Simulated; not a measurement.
Reaction (formal exchange of groups at a C–N bond): `NCSCO` + SiH₄ → `OCSC[SiH3]` + NH₃

Isolated molecules relaxed with PBE0-D4/def2-TZVP; ΔE leaves out vibrations. CCSD(T)/CBS adds triple-zeta CCSD(T) − MP2 to the extrapolated MP2 energy (def2 sets, frozen cores). This one scheme is used for every species. DFT in def2-TZVPP. Each species was taken in one conformer, which may not be the lowest.

(1) Is it downhill or uphill in electronic energy at CCSD(T)/CBS, and by how much? (Estimate.)

(2) What do these levels give: PBE-D4, r2SCAN-D4, B2PLYP, PBE0, HF/def2-QZVPP, SCS-MP2/def2-QZVPP? (Estimate.)

Largest T1 diagnostic among the species: 0.011.

Results:

(1) The program gave: Downhill: ΔE = -0.70 eV.

(2) The program gave: PBE-D4 -0.62, r2SCAN-D4 -0.64, B2PLYP -0.61, PBE0 -0.61, HF/def2-QZVPP -0.51, SCS-MP2/def2-QZVPP -0.67 eV.

In def2-TZVPP, CCSD(T) changes the Hartree–Fock value by −0.15 eV (the triples alone add −0.01 eV) and MP2 changes it by −0.20 eV. The D4 term adds −0.07 eV with B3LYP and −0.04 eV with PBE0; it sums over pairs of atoms, weighted by their polarisabilities, and B3LYP, whose exchange is more repulsive, gets the larger term.

B3LYP here is the variant with VWN-RPA as its local correlation; programs differ in this.

Wall-clock times of runs on species here (4 to 13 atoms): PBE0-D4/def2-TZVPP single point (4 runs), 0.45 to 3.2 s each; CCSD(T)/def2-TZVPP single point (4 runs), 1 s to 3.8 min each. They ran on 2 to 4 threads of various AMD EPYC, Arm Neoverse and Intel Xeon processors (where recorded). Some hosts were shared with other jobs. The program was a development build.
